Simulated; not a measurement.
Reaction (substitution at a C–Si bond): `C[Si]O` + `[SH][Mg][SH]` → `C[S][Mg][SH]` + `O[SiH]`

Program: an electronic-structure code. Geometries: PBE0-D4/def2-TZVP. ΔE: electronic, gas phase. CCSD(T)/CBS is the MP2 limit (def2-TZVPP, def2-QZVPP) plus CCSD(T) − MP2 in def2-TZVPP, frozen cores. This one scheme is used for every species. DFT in def2-TZVPP. B3LYP here is the variant with VWN-RPA as its local correlation; programs differ in this. For Mg outer-core shells are correlated without core-valence functions, which leaves a few kJ/mol of doubt a bond. One conformer a species, not always the lowest.

Problem. Is it downhill or uphill in electronic energy at CCSD(T)/CBS, and by how much? (Best estimate.)

Solution. Computed: Uphill: ΔE = +19.2 kcal/mol.

Problem. What do these levels give: PBE0-D4, B3LYP-D4, ωB97X-V, PBE, SCS-MP2/def2-TZVPP, CCSD(T)/def2-QZVPP? (Best estimate.)

Solution. The calculation gave: PBE0-D4 19.4, B3LYP-D4 18.9, ωB97X-V 19.0, PBE 19.1, SCS-MP2/def2-TZVPP 18.4, CCSD(T)/def2-QZVPP 19.3 kcal/mol.

Largest T1 diagnostic among the species: 0.016.

In def2-TZVPP, CCSD(T) changes the Hartree–Fock value by +0.9 kcal/mol (the triples alone add −0.1 kcal/mol) and MP2 changes it by +1.3 kcal/mol.

Wall-clock times of runs on species here (4 to 8 atoms): PBE0-D4/def2-TZVPP single point (4 runs), 0.3 to 3.3 s each; PBE0-D4/def2-TZVP relaxation (4 runs), 2.1 s to 1.9 min each. They ran on 2 to 4 threads of various AMD EPYC and Arm Neoverse processors (where recorded). Some hosts were shared with other jobs. The program was a development build.
